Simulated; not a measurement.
Total energies of CH5BOZn (`C[BH][Zn][OH]`).

```xyz
9

C     1.339    0.551   -0.853
B     0.020   -0.259   -0.725
Zn   -1.177   -0.297    0.937
O    -2.155   -0.250    2.432
H     1.590    0.848   -1.875
H     1.478    1.391   -0.172
H     2.103   -0.200   -0.576
H    -0.271   -0.968   -1.652
H    -2.927   -0.815    2.485
```

Total charge 0; spin multiplicity 1. For Zn the d shell is correlated and the shells below it are frozen. Scalar relativity is left out up to krypton. All single points use the PBE0-D4/def2-TZVP geometry. It is one conformer, not always the lowest. Basis def2-TZVPP, the Gaussian-basis code of the program.

RPA on PBE orbitals: Hartree–Fock energy of these orbitals -1918.10114 Eh, correlation -1.50994 Eh (frozen core).

| functional | kind | energy without D4 (Eh) | D4 term (kJ/mol) |
| --- | --- | --- | --- |
| LDA (SPW92) | LDA | -1916.52385 | – |
| PBE | GGA | -1920.18727 | -12.3 |
| revPBE | GGA | -1920.47412 | -38.4 |
| BLYP | GGA | -1920.67481 | -27.2 |
| r2SCAN | meta-GGA | -1920.54131 | -3.0 |
| B97M-V | meta-GGA with VV10 | -1920.26819 | – |
| PBE0 | global hybrid, 25 % exact exchange | -1920.21655 | -10.4 |
| B3LYP | global hybrid, 20 % | -1920.69962 | -19.9 |
| r2SCANh | meta-GGA hybrid, 10 % | -1920.51768 | -3.2 |
| r2SCAN0 | meta-GGA hybrid, 25 % | -1920.48424 | -3.6 |
| HSE06 (plane-wave form) | screened hybrid | -1920.20681 | -9.7 |
| BHLYP | global hybrid, 50 % | -1920.51527 | -15.3 |
| LC-ωPBE | long-range corrected hybrid | -1920.31679 | – |
| ωB97M-V | range-separated hybrid meta-GGA with VV10 | -1920.47312 | – |

(1) Give the same for CAM-B3LYP, ωB97X-V, B2PLYP, PBE-QIDH. (Estimate.)

B3LYP takes the VWN-RPA correlation (the form of Gaussian; ORCA's B3LYP/G). HSE06 is the plane-wave form, built on full-range PBE exchange. The double hybrids freeze the cores in their second-order part.

Answers

(1) The program gave:
```csv
functional,kind,energy without D4 (Eh),D4 term (kJ/mol)
CAM-B3LYP,range-separated hybrid,-1920.68341,-10.5
ωB97X-V,range-separated hybrid GGA with VV10,-1920.42298,–
B2PLYP,double hybrid,-1920.24162,–
PBE-QIDH,double hybrid,-1919.94894,–
```

LC-ωPBE has ω = 0.4 bohr⁻¹.

Wall times of runs on this molecule (9 atoms): LC-wPBE/def2-TZVPP single point, 1.5 s; PBE0-D4/def2-TZVPP single point, 1.6 s; B97M-V/def2-TZVPP single point, 3.8 s; wB97M-V/def2-TZVPP single point, 5.5 s; PBE0-D4/def2-TZVP relaxation, 25 s; PBE0-D4/def2-TZVP vibrational analysis, 66 s. They ran on 4 threads of Intel Xeon Platinum 8488C. The hosts were shared with other jobs. The program was a development build.
